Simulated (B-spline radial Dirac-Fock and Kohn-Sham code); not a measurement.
X-ray form factors of astatine in several charge states

Calculated with an atomic code on a B-spline grid, using Dirac-Fock densities.

Configurations: At⁶⁺ [Xe] 4f14 5d10 6s1; At⁷⁺ [Xe] 4f14 5d10; At⁸⁺ [Xe] 4f14 5d9; At⁹⁺ [Xe] 4f14 5d8. The first column is f₀ of At⁶⁺, the others are differences from it.

```tsv
s (Å⁻¹)	At⁶⁺	Δ At⁷⁺	Δ At⁸⁺	Δ At⁹⁺
0	79.000	-1.000	-2.000	-3.000
0.1	76.848	-0.752	-1.620	-2.498
0.2	71.282	-0.264	-0.819	-1.400
0.3	64.197	+0.057	-0.173	-0.434
0.4	57.186	+0.111	+0.098	+0.063
0.5	51.028	+0.040	+0.115	+0.183
0.7	41.594	-0.042	+0.006	+0.061
0.9	34.767	-0.007	-0.014	-0.018
1.1	29.302	+0.015	-0.003	-0.024
1.4	22.908	+0.005	-0.001	-0.009
```
